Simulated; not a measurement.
`BC[SiH](C)Cl` + `NC1(F)CO1` → `BC[SiH](N)Cl` + `CC1(F)CO1`  (formal exchange of groups at the Si–C bond)

Calculated with an electronic-structure code (gas phase, PBE0-D4/def2-TZVP geometries, no zero-point term in ΔE). CCSD(T)/CBS is the MP2 limit (def2-TZVPP, def2-QZVPP) plus CCSD(T) − MP2 in def2-TZVPP, frozen cores. This one scheme is used for every species. DFT in def2-TZVPP. B3LYP here is the variant with VWN-RPA as its local correlation; programs differ in this. One conformer a species, not always the lowest.

`BC[SiH](C)Cl`:

```xyz
13

B    -1.158    0.062   -1.989
C    -0.442    0.729   -0.803
Si    0.300   -0.603    0.294
C     1.052    0.125    1.829
Cl   -1.177   -1.935    0.859
H    -0.529   -0.318   -2.935
H    -2.337   -0.132   -1.968
H    -1.084    1.333   -0.155
H     0.447    1.302   -1.098
H     1.303   -1.386   -0.470
H     1.469   -0.664    2.459
H     0.300    0.666    2.408
H     1.855    0.819    1.567
```

`NC1(F)CO1`:

Z-matrix (Å, degrees):
```
C
F 1 1.373
C 1 1.450 2 116.6
N 1 1.398 2 114.0 3 154.5
O 1 1.370 2 112.9 3 -68.5
H 3 1.085 1 119.5 2 155.5
H 3 1.085 1 118.7 2 -1.3
H 4 1.013 1 110.6 2 66.9
H 4 1.011 1 111.1 2 -54.3
```

`BC[SiH](N)Cl`:

Z-matrix (Å, degrees):
```
C
Si 1 1.869
B 1 1.541 2 109.5
H 1 1.095 2 106.2 3 123.9
H 1 1.096 2 102.3 3 -120.7
Cl 2 2.079 1 107.6 3 -49.1
N 2 1.703 1 109.4 3 -173.2
H 2 1.478 1 113.1 3 66.7
H 3 1.198 1 120.0 2 -79.2
H 3 1.195 1 121.3 2 98.7
H 7 1.008 2 120.4 1 49.4
H 7 1.008 2 119.4 1 -166.8
```

`CC1(F)CO1`:

Cartesian coordinates in Å:
```
C -0.821 -0.891 -0.370
C -0.198 0.290 0.292
F -1.137 1.216 0.633
C 1.154 0.781 0.087
O 0.748 0.078 1.275
H -0.052 -1.613 -0.645
H -1.362 -0.582 -1.265
H -1.523 -1.365 0.318
H 1.846 0.244 -0.556
H 1.345 1.840 0.231
```

Problem. Is it downhill or uphill in electronic energy at CCSD(T)/CBS, and by how much? (An estimate is asked.)

Solution. Computed: Downhill: ΔE = -73.9 kJ/mol.

Problem. What do these levels give: r2SCAN-D4, PBE0-D4, B3LYP-D4, ωB97X-V, ωB97M-V, B2PLYP, PBE0, B3LYP, MP2/def2-TZVPP, HF/def2-QZVPP, MP2/def2-QZVPP, HF/CBS(def2)? (Estimate.)

Solution. Computed: r2SCAN-D4 -68.1, PBE0-D4 -64.5, B3LYP-D4 -70.1, ωB97X-V -67.9, ωB97M-V -68.9, B2PLYP -72.2, PBE0 -64.5, B3LYP -70.2, MP2/def2-TZVPP -73.8, HF/def2-QZVPP -76.5, MP2/def2-QZVPP -75.9, HF/CBS(def2) -76.7 kJ/mol.

Largest T1 diagnostic among the species: 0.012.

Wall-clock times of runs on species here (9 to 13 atoms): PBE0-D4/def2-TZVPP single point (4 runs), 1.9 to 4.2 s each on 2 to 4 threads; r2SCAN-D4/def2-TZVPP single point (4 runs), 3.6 to 6.5 s each on 2 to 4 threads; wB97X-V/def2-TZVPP single point (4 runs), 5.5 to 10 s each on 2 to 4 threads; MP2/def2-QZVPP single point (3 runs), 16 to 31 s each on 4 threads; CCSD(T)/def2-QZVPP single point, 37 s on one NVIDIA H100 GPU, with 2 threads; CCSD(T)/def2-TZVPP single point (4 runs), 9.5 s to 3.9 min each on 2 to 4 threads, plus one NVIDIA H100 GPU for one of the runs. They ran on various AMD EPYC and Arm Neoverse processors. The hosts and some GPUs were shared with other jobs. The program was a development build.
